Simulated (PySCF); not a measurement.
Electron correlation in Ne (neon, neutral)

[Ne], closed-shell 1S. Calculation: PySCF 2.14, in x2c-TZVPPall with one added diffuse shell each of s, p, d type (6s4p3d1f, 40 functions); the spin-free X2C one-electron Hamiltonian (Gaussian nucleus). Frozen: nothing; 10 electrons correlated.

| level | correlation energy (mhartree) |
| --- | --- |
| CCSD | -286.89 |
| (T) | -4.60 |
| CCSD(T) | -291.49 |

Diagnostics: T1 = 0.0069, D1 = 0.0122, largest double amplitude 0.026.

Cost of the coupled-cluster step: 0.43 s of wall time on 1 thread of Neoverse-V1 (shared host), for 10 correlated electrons.

Iterations:

```
CC2 = 0
CCSD nocc = 5, nmo = 40
frozen orbitals []
max_cycle = 100
direct = 0
conv_tol = 1e-08
conv_tol_normt = 1e-06
diis_space = 8
diis_start_cycle = 0
Init t2, MP2 energy = -128.963375303832  E_corr(MP2) -0.284182293180408
Init E_corr(CCSD) = -0.284182293219179
cycle = 1  E_corr(CCSD) = -0.283485744282665  dE = 0.000696548937  norm(t1,t2) = 0.0226483
cycle = 2  E_corr(CCSD) = -0.286700244428343  dE = -0.00321450015  norm(t1,t2) = 0.00552202
cycle = 3  E_corr(CCSD) = -0.286676034402548  dE = 2.42100258e-05  norm(t1,t2) = 0.0026546
cycle = 4  E_corr(CCSD) = -0.286889219642713  dE = -0.00021318524  norm(t1,t2) = 0.000760974
cycle = 5  E_corr(CCSD) = -0.286893111136849  dE = -3.89149414e-06  norm(t1,t2) = 0.000106984
cycle = 6  E_corr(CCSD) = -0.286886524878766  dE = 6.58625808e-06  norm(t1,t2) = 2.98632e-05
cycle = 7  E_corr(CCSD) = -0.286885924831647  dE = 6.00047119e-07  norm(t1,t2) = 3.82763e-06
cycle = 8  E_corr(CCSD) = -0.286886095316827  dE = -1.7048518e-07  norm(t1,t2) = 1.24402e-06
cycle = 9  E_corr(CCSD) = -0.286886101904182  dE = -6.58735499e-09  norm(t1,t2) = 1.33903e-07
CCSD converged
E(CCSD) = -128.9660791125553  E_corr = -0.2868861019041822
CCSD(T) correction = -0.00460150635132837
```

This basis was not built for core-valence correlation, so the inner-shell part is incomplete.
